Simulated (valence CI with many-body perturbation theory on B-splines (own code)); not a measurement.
## Rg⁹⁸⁺ in brief

Level of theory: valence CI with perturbative core correlation (CI+MBPT): three valence electrons over a frozen Dirac-Fock core [Ne], radial functions for each j: 11 s, 11 p, 9 d, 7 f, 5 g, 2 h, 1 i, with the one-electron correlation potential Σ1 (screened to all orders), the two-electron term Σ2, the three-electron term Σ3, Breit, model QED; selected single and double excitations, second order for the rest (own B-spline code, finite nucleus).

No measured spectrum was set against this ion. As an estimate, large intervals hold to a few tenths of a per cent, small ones and those within an open d or f shell to about a per cent. The start configuration was taken from a lighter ion of the sequence.

Levels are named by their leading jj configuration (3d3/2^4 stands for four electrons in 3d with j = 3/2), which in mixed levels can hold well under half, so a name can repeat and another be missing.

Rates and lifetimes use the calculated energies. Strong lines usually hold to 10 to 20 %, long lifetimes can be off by a factor of two.

(1) What is the ground level?

(2) Among levels below 7604.4 eV, which E1 lines absorb most strongly from the ground level?

(3) How well does LS coupling describe the low levels?

(4) Where does the other parity begin?

(5) What are the static dipole polarisabilities of the lowest levels?

(6) What is the ionisation energy?

Answers

(1) (3s^2 3p1/2) J=1/2, composition 100 % 3s2.3p 2P°, g = 0.614.

(2) to (3s^2 3d3/2) J=3/2 at 0.3777 nm, f = 1.11; to (3s 3p1/2 3p3/2) J=1/2 at 0.3843 nm, f = 0.393; to (3s 3p1/2 3p3/2) J=3/2 at 0.3876 nm, f = 0.0918.

(3) Among the lowest 20 levels the leading LS term, summed over configurations, holds 60 % on average. For single configurations the figures are 56 % in LS and 92 % in jj coupling. Terms mix most in the J = 5/2 level at 4440.8 eV, where the leading one holds 38 %.

(4) At (3s 3p1/2^2) J=1/2, 325.5 eV.

(5) (3s^2 3p1/2) J=1/2 0.000282 bohr³, of which the core gives 6.50e-06.

(6) 19112 eV.

The run behind this took 1.8 min on one thread of Arm Neoverse V1. The host was shared with other jobs, which can slow a run.
